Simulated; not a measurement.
Isomers of C$_{3}$H$_{8}$Sn (singlet), relaxed with r2SCAN-D4/def2-SVP; total energies from the program at PBE-QIDH/def2-TZVP.

```tsv
isomer	description	energy (Eh)
A	Sn(eta1-allyl)H3 (C3H8Sn)	-333.05196
B	SnH2Me(vinyl) (C₃H₈Sn)	-333.05617
```

In the def2 sets Sn takes a core potential; there is no spin–orbit coupling. Correlated methods freeze 7 core orbitals; core or outer-core shells of Sn are correlated, in sets that lack core-valence functions.

Question: Work out the relative energies (1 Eh = 2625.5 kJ/mol) and the Boltzmann populations at 800 K from electronic energies alone (R = 8.314 J/mol/K).

Answer: ΔE: A 11.1, B 0.0 kJ/mol. RT = 6.65 kJ/mol. Factors exp(−ΔE/RT): A 0.188, B 1; sum 1.188. Populations: A 15.8 %, B 84.2 %. Zero-point energy, vibrational entropy and symmetry numbers are left out and can shift these; an error of 4 kJ/mol changes a ratio by a factor of 1.8. Over the other density-functional and correlated levels in def2 sets, the gap between B and A ranges from -5 to 18 kJ/mol.

Cost: of two timed runs behind this (inputs of 12 atoms), the shorter took 4.4 s of wall time and the longer 4.6 s, on 2 threads of AMD EPYC 9R14. The hosts were shared, so the times are rough. The program was a development build.
